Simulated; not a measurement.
`C[O][Ge]([OH])([F])[Cl]` + H₂ → `C[O][GeH]([OH])[F]` + HCl  (hydrogenolysis of a Ge–Cl bond)

Computed with an electronic-structure code on PBE0-D4/def2-TZVP structures; ΔE is electronic, products minus reactants. CCSD(T)/CBS adds triple-zeta CCSD(T) − MP2 to the extrapolated MP2 energy (def2 sets, frozen cores). This one scheme is used for every species. Functionals use def2-TZVPP. B3LYP here is the variant with VWN-RPA as its local correlation; programs differ in this. For Ge outer-core shells are correlated without core-valence functions, which leaves a few kJ/mol of doubt a bond. Scalar relativity is left out up to krypton. Each species was taken in one conformer, which may not be the lowest.

```
             level  ΔE (eV)
             B3LYP     0.43
CCSD(T)/def2-TZVPP     0.52
```

Question: What does CCSD(T)/CBS give? (Estimate.)

Answer: The calculation gave: +0.51 eV. The listed levels differ from it by -0.08, 0.01 eV.

Largest T1 diagnostic among the species: 0.012.

The D4 term adds +0.09 eV with B3LYP and +0.05 eV with PBE0; it sums over pairs of atoms, weighted by their polarisabilities, and B3LYP, whose exchange is more repulsive, gets the larger term. In def2-TZVPP, CCSD(T) changes the Hartree–Fock value by +0.08 eV (the triples alone add +0.04 eV) and MP2 changes it by +0.15 eV.

CCSD(T)/CBS has its own doubt, a few kJ/mol and more with outer-core shells, so smaller differences from it don't rank the levels.

Wall-clock times of runs on species here (2 to 10 atoms): PBE0-D4/def2-TZVP vibrational analysis (2 runs), 0.15 to 1.5 s each on 2 threads; PBE0-D4/def2-TZVP relaxation (4 runs), 0.15 to 46 s each on 2 threads, plus one NVIDIA H100 GPU for 2 of the runs. The processor was AMD EPYC 7R13 (where recorded). Some hosts and some GPUs were shared with other jobs. The program was a development build.
